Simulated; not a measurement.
Values are calculated unless marked as measured or tabulated.
Th+, 89 electrons, occupied as [Rn] 6d1 7s2.

Code: a radial shooting solver on a logarithmic mesh with Libxc functionals. Model: Dirac Kohn-Sham, PBEsol, spin-unpolarised, spherical densities, finite nucleus; open shells fill j = l - 1/2 first; Fermi nuclear charge, rms radius 5.7848 fm.

Energy parts (eV):
part                       energy
total                  -721517.96
kinetic                 872403.11
electron-nucleus      -1851102.60
Hartree                 269492.38
exchange-correlation    -12310.85

Orbitals (lengths in bohr, moments of r in powers of bohr; r(90%) holds 90 % of the orbital's charge):
| orbital | occ. | eigenvalue (eV) | <r> | r(90%) | <r^2> |
|---|---|---|---|---|---|
| 1s1/2 | 2 | -109636.2 | 0.01411 | 0.0261 | 0.0002789 |
| 2s1/2 | 2 | -20316.59 | 0.05849 | 0.0924 | 0.004122 |
| 2p1/2 | 2 | -19596.65 | 0.04747 | 0.0801 | 0.002850 |
| 2p3/2 | 4 | -16165.89 | 0.05742 | 0.0933 | 0.004018 |
| 3s1/2 | 2 | -5096.383 | 0.1522 | 0.225 | 0.02666 |
| 3p1/2 | 2 | -4764.967 | 0.1431 | 0.216 | 0.02398 |
| 3p3/2 | 4 | -3979.310 | 0.1610 | 0.241 | 0.03014 |
| 3d3/2 | 4 | -3442.730 | 0.1390 | 0.216 | 0.02268 |
| 3d5/2 | 6 | -3281.416 | 0.1444 | 0.223 | 0.02433 |
| 4s1/2 | 2 | -1286.065 | 0.3317 | 0.475 | 0.1244 |
| 4p1/2 | 2 | -1137.041 | 0.3304 | 0.479 | 0.1244 |
| 4p3/2 | 4 | -934.4613 | 0.3665 | 0.530 | 0.1526 |
| 4d3/2 | 4 | -693.8321 | 0.3644 | 0.541 | 0.1531 |
| 4d5/2 | 6 | -656.3471 | 0.3753 | 0.556 | 0.1622 |
| 4f5/2 | 6 | -340.6261 | 0.3677 | 0.572 | 0.1589 |
| 4f7/2 | 8 | -331.0690 | 0.3732 | 0.580 | 0.1635 |
| 5s1/2 | 2 | -288.8949 | 0.6983 | 0.987 | 0.5452 |
| 5p1/2 | 2 | -231.9902 | 0.7286 | 1.04 | 0.5962 |
| 5p3/2 | 4 | -185.4671 | 0.8078 | 1.15 | 0.7325 |
| 5d3/2 | 4 | -101.8580 | 0.9137 | 1.33 | 0.9482 |
| 5d5/2 | 6 | -95.0115 | 0.9421 | 1.37 | 1.008 |
| 6s1/2 | 2 | -52.9329 | 1.534 | 2.17 | 2.627 |
| 6p1/2 | 2 | -36.4312 | 1.711 | 2.45 | 3.282 |
| 6p3/2 | 4 | -28.4558 | 1.929 | 2.77 | 4.176 |
| 7s1/2 | 2 | -10.0790 | 3.714 | 5.29 | 15.37 |
| 6d3/2 | 1 | -9.8507 | 2.796 | 4.20 | 8.979 |
| 6d5/2 | 0 | -9.2208 | 2.910 | 4.37 | 9.729 |

The highest occupied level is 6d3/2 at -9.851 eV. Summed over all electrons, <r^2> = 88.75 bohr^2, which gives a Langevin (diamagnetic) susceptibility term of -70.3 x 10^-6 cm^3/mol. The density falls to 0.001 e/bohr^3 at r = 5.09 bohr.

Run time: the run behind this took 0.19 s of wall time on one thread (processor not recorded).
